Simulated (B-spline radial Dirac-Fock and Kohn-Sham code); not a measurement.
## No⁸⁴⁺: scattering cross sections and density moments

System: No⁸⁴⁺, configuration [Ne] 3s2 3p6.

Calculated with an atomic code on a B-spline grid, using Dirac-Fock densities.

```
Sum of ⟨r⟩                          : 1.361 bohr
Sum of ⟨r²⟩                         : 0.1588 bohr²
Sum of ⟨1/r⟩                        : 662.71 per bohr
Langevin diamagnetic susceptibility : -0.126 × 10⁻⁶ cm³/mol
Lamb shielding (α²/3)Σ⟨1/r⟩         : 11760 ppm
```

Coherent scattering is the Thomson cross section weighted by f₀², without anomalous dispersion; incoherent scattering is Klein-Nishina weighted by S. The Lamb formula is the non-relativistic shielding expression. Electron correlation is left out. A dash stands where the photon energy is too low for the impulse approximation behind that column.

```
hν (keV)  coherent (b)  incoherent (b)  incoherent per electron (b)
       1         215.4               –                            –
       2         215.2               –                            –
       5         213.3               –                            –
 17.4793         190.7               –                            –
      50         105.2               –                            –
     100         49.37           4.494                        0.250
     500         4.099           4.560                        0.253
    1000         1.162           3.586                        0.199
```

Incoherent scattering overtakes coherent scattering between 100 and 500 keV.
